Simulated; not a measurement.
Ga, doublet (a state made from the parent by changing its charge; the spin is typed, not shown lowest).

The program was given this input:
Input:
```yaml
crystal:
  periodic: [false, false, false]
  atoms:
    - {symbol: Ga, position_ang: [0.00000000, 0.00000000, 0.00000000]}
basis:
  gaussian:
    orbitals: aug-cc-pVDZ
hamiltonian:
  xc: b3lyp
magnetization: {spin_polarized: true, initial_magnetization: 1}
```

Question: What does this run give for the total energy, number of basis functions, <S^2>?

Answer: 
- total energy: -1924.8316 Eh
- number of basis functions: 36
- <S^2>: 0.752
